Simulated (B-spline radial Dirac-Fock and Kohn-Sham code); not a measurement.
**The Zr-like isoelectronic sequence (40 electrons), Z = 84 to 95**

Level of theory: relaxed Dirac-Fock hole states (ΔSCF) with Breit and QED corrections and a finite nucleus; a B-spline atomic structure program. Binding energies in eV, tabulated ground configurations ([Kr] 4d4 throughout). The model has no electron correlation.

```csv
ion,2p1/2,2p3/2,3d3/2,outermost level,NIST ionisation energy
Po⁴⁴⁺,18373.9,15944.5,4870.7,2258.4 (4d),2281 ± 4
At⁴⁵⁺,18987.4,16415.9,5049.7,2349.6 (4d),2373 ± 4
Rn⁴⁶⁺,19615.3,16894.6,5231.9,2442.6 (4d),2467 ± 4
Fr⁴⁷⁺,20257.8,17380.4,5417.5,2537.4 (4d),2564 ± 4
Ra⁴⁸⁺,20915.5,17873.6,5606.3,2633.9 (4d),2662 ± 4
Ac⁴⁹⁺,21588.6,18374.0,5798.5,2732.3 (4d),2762 ± 4
Th⁵⁰⁺,22277.5,18881.7,5994.1,2832.4 (4d),2864 ± 4
Pa⁵¹⁺,22982.7,19396.6,6192.9,2934.3 (4d),2968 ± 4
U⁵²⁺,23704.5,19918.9,6395.2,3038.0 (4d),3073 ± 4
Np⁵³⁺,?,?,?,?,?
Pu⁵⁴⁺,25200.3,20985.5,6809.7,3250.9 (4d),3290 ± 5
Am⁵⁵⁺,25975.3,21529.8,7022.1,3360.0 (4d),3402 ± 5
```

Question: Fill in the row of Np⁵³⁺.

Answer: 2p1/2 24443.7, 2p3/2 20448.5, 3d3/2 6600.8, outermost 3143.5 (4d), NIST 3181 ± 5 eV.

NIST's values are for the lowest levels; a dash marks a value that is missing or belongs to another shell. Their kind here: theoretical. Where a p, d or f shell is open in either ion the computed value averages over both j values and all terms, while the table refers to the lowest levels; that difference holds spin-orbit splitting (largest in heavy or highly charged ions), term energies where several electrons share open shells, and correlation, and it can reach 10 % or more.
